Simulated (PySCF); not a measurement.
Nd(NC)3 at several levels of theory

Computed with PySCF 2.14.0 (density fitting, no spin-orbit coupling) at the geometry relaxed with PBE0:

```xyz
7
Nd(NC)3 (singlet in the valence; each metal's 4f electrons, 3 of them, lie in its core potential, out of spins and levels)
Nd    0.0000    0.0000    0.0000
N     2.2636    0.0000    0.0000
C     3.4508    0.0000    0.0000
N    -1.1318    1.9604    0.0000
C    -1.7254    2.9885    0.0000
N    -1.1318   -1.9603    0.0000
C    -1.7254   -2.9885    0.0000
```

| level | basis | state | HOMO (eV) | gap (eV) | charge on Nd1 (e) | population of f-type functions on Nd1 (polarisation alone where 4f lies in the core) | dipole about the centre of mass (D) | largest force component (eV/Å) |
| --- | --- | --- | --- | --- | --- | --- | --- | --- |
| PBE0 | Nd lcecp-1-SVP with ECP49, N def2-SVP, C def2-SVP | singlet | -8.67 | 5.18 | 1.41 | 0.07 | 0.00 | 0.00 |
| r2SCAN | the same | singlet | -7.48 | 3.69 | 1.39 | 0.06 | 0.00 | 0.45 |
| PBE0 | Nd lcecp-1-TZVP with ECP49, N def2-TZVP, C def2-TZVP | singlet | -8.81 | 5.33 | 1.90 | 0.08 | 0.00 | 0.92 |

In the lcecp rows the 4f levels are missing from HOMO and gap, and the state counts the valence alone.

Charges are Mulliken's, which hang on the basis. The relaxation used the grid (50, 194), these runs (75, 302) or, all-electron (x2c bases, spin-free X2C Hamiltonian), (99, 590).

Problem. What does TPSSh with Nd lcecp-1-SVP with ECP49, N def2-SVP, C def2-SVP give here?

Solution. state singlet, HOMO (eV) -7.88, gap (eV) 4.14, charge on Nd1 (e) 1.40, population of f-type functions on Nd1 (polarisation alone where 4f lies in the core) 0.06, dipole about the centre of mass (D) 0.00, largest force component (eV/Å) 0.56. Time: 9.3 s on 2 threads of Arm Neoverse V2, on a shared host, from an already converged density.

In the first row's basis the gap widens with exact exchange: 3.7 eV for r2SCAN (none); 4.1 to 5.2 eV for TPSSh, PBE0 (a fixed share).

A frequency check found unstable modes (1, the lowest at -27 cm⁻¹), so the relaxed geometry is a saddle point, or these are noise. An lcecp potential fixes the number of 4f electrons, so in runs with it no electron can move into or out of that shell.
